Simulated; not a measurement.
All-electron atom: Np80+ in [Ne] 3s2 3p1 (the NIST ground configuration). Calculated with a radial shooting solver on a logarithmic mesh with Libxc functionals: scalar-relativistic Kohn-Sham, LDA (Slater exchange, VWN5 correlation), spin-polarised, spherical densities, finite nucleus; open shells are filled with parallel spins first (spin-orbit coupling, left out, can overturn this in heavy ions); Fermi nuclear charge, rms radius 5.7436 fm.

Radial electron density D(r) = 4 pi r^2 rho(r):

| r (bohr) | D(r) (e/bohr) | spin D(r) |
|---|---|---|
| 0.00156 | 40.26 | 0.00141 |
| 0.001745 | 45.85 | 0.00233 |
| 0.001936 | 51.53 | 0.00356 |
| 0.002165 | 58.17 | 0.00547 |
| 0.002403 | 64.79 | 0.00800 |
| 0.002666 | 71.80 | 0.0115 |
| 0.002982 | 79.72 | 0.0169 |
| 0.003309 | 87.28 | 0.0240 |
| 0.003672 | 94.92 | 0.0336 |
| 0.004107 | 103.0 | 0.0481 |
| 0.004557 | 110.2 | 0.0665 |
| 0.005056 | 116.8 | 0.0915 |
| 0.005656 | 123.0 | 0.128 |
| 0.006275 | 127.6 | 0.174 |
| 0.006963 | 130.9 | 0.234 |
| 0.007788 | 132.6 | 0.320 |
| 0.008642 | 132.5 | 0.425 |
| 0.009589 | 130.7 | 0.558 |
| 0.01073 | 127.2 | 0.740 |
| 0.0119 | 122.7 | 0.950 |
| 0.01321 | 117.7 | 1.20 |
| 0.01477 | 112.5 | 1.52 |
| 0.01639 | 108.9 | 1.87 |
| 0.01833 | 107.3 | 2.27 |
| 0.02034 | 108.6 | 2.65 |
| 0.02257 | 113.0 | 3.01 |
| 0.02525 | 121.1 | 3.32 |
| 0.02801 | 130.8 | 3.49 |
| 0.03108 | 141.1 | 3.49 |
| 0.03477 | 150.7 | 3.25 |
| 0.03858 | 156.0 | 2.79 |
| 0.0428 | 155.7 | 2.12 |
| 0.04788 | 148.1 | 1.27 |
| 0.05312 | 134.3 | 0.533 |
| 0.05895 | 115.7 | 0.0592 |
| 0.06593 | 93.15 | 0.0929 |
| 0.07316 | 73.26 | 0.801 |
| 0.08118 | 57.03 | 2.19 |
| 0.0908 | 45.16 | 4.25 |
| 0.1007 | 39.01 | 6.31 |
| 0.1118 | 35.83 | 8.02 |
| 0.125 | 33.19 | 8.99 |
| 0.1387 | 29.63 | 8.82 |
| 0.1552 | 23.95 | 7.58 |
| 0.1722 | 17.63 | 5.81 |
| 0.1911 | 11.49 | 3.94 |
| 0.2137 | 6.238 | 2.23 |
| 0.2371 | 3.037 | 1.13 |
| 0.2631 | 1.260 | 0.492 |
| 0.2943 | 0.4018 | 0.166 |
| 0.3266 | 0.1139 | 0.0497 |
| 0.3624 | 0.02619 | 0.0121 |
| 0.4053 | 0.004150 | 0.00205 |
| 0.4497 | 0.0005757 | 0.000304 |

D(r) has 2 maxima, at r = 0.00817, 0.0405 bohr, and minima at 0.0185 bohr, inside which lie 1.94 electrons.

Cost: the run behind this took 0.12 s (wall time) on one thread (processor not recorded).
